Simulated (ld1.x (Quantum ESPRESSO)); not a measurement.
Logarithmic derivatives: polonium, TM

```json
{
 "Element": "Po (Z = 84)",
 "Generator": "ld1.x (Quantum ESPRESSO) 7.5",
 "Type": "norm-conserving Troullier–Martins (Kleinman–Bylander form)",
 "Functional": "revPBE",
 "Relativity": "fully relativistic",
 "Frozen core": "[Xe] 4f14 5d10",
 "Valence charge": "6",
 "Reference configuration": "6s1.5 6p4.5",
 "Partial waves": "6s (bound): rc 1.60 bohr; 6d channel at 0.15 Ry: rc 2.50 bohr; 6p (bound): rc 2.30 bohr",
 "Local potential": "the p channel",
 "Core correction": "a·sin(br)/r model core inside 0.90 bohr"
}
```

Open shells are filled in proportion to 2j + 1 (rel_dist='average').

The phase is arctan(r·u′/u) with u = r·R(r), unwrapped; energies in Ry, scanned from -3 to 5 Ry. A pole is an energy at which the radial function vanishes at the test radius. The pseudo phase is shifted by a multiple of π to meet the all-electron one at the reference energy, and phase errors are pseudo minus all-electron; the curves can meet again beyond the range given. Levels narrower than the energy grid can be missing from the lists of poles.

| channel | radius (bohr) | reference energy (Ry) | poles, all-electron | poles, pseudo | unbroken range about the reference energy with phases within 0.05 rad | phase error 1 Ry above the reference energy (rad) |
| --- | --- | --- | --- | --- | --- | --- |
| s | 2.69 | -1.27 | -0.42 | -0.43 | below 1.5 | -0.003 |
| p1/2 | 2.69 | -0.57 | 0.80 | 1.20 | not even at the reference energy | +0.093 |
| p3/2 | 2.69 | -0.38 | 1.48 | 1.20 | not even at the reference energy | -0.049 |
| d3/2 | 2.69 | 0.15 | -2.58, 3.83 | 3.03 | -2.2 to 0.8 | -0.145 |
| d5/2 | 2.69 | 0.15 | -2.31, 4.02 | 3.02 | -1.9 to 0.8 | -0.210 |

Note: ghost state, extra bound levels that the all-electron valence spectrum of the same l lacks: d5/2 at -13406.0 eV. A true bound ghost makes a file unfit for plane-wave use. The potential misses its own reference levels by up to 1.8 eV, so it is not fit for use.

Phases in the d5/2 channel:

```csv
E (Ry),all-electron,pseudo
-3.00,1.313,-1.776
-2.52,0.999,-1.792
-2.04,-1.739,-1.812
-1.56,-1.807,-1.839
-1.08,-1.858,-1.875
-0.60,-1.921,-1.929
-0.12,-2.020,-2.022
0.36,-2.211,-2.213
0.84,-2.684,-2.758
1.32,-3.642,-3.873
1.80,-4.228,-4.389
2.28,-4.457,-4.578
2.76,-4.570,-4.675
3.24,-4.638,-4.740
3.72,-4.687,-4.791
4.20,-4.726,-4.839
4.68,-4.760,-4.890
```

The phases are scanned on a grid, which can step over a narrow ghost, so a range of agreement may be shorter than given.

Timing: the run behind this took 3.4 s of wall time on one thread (processor not recorded).
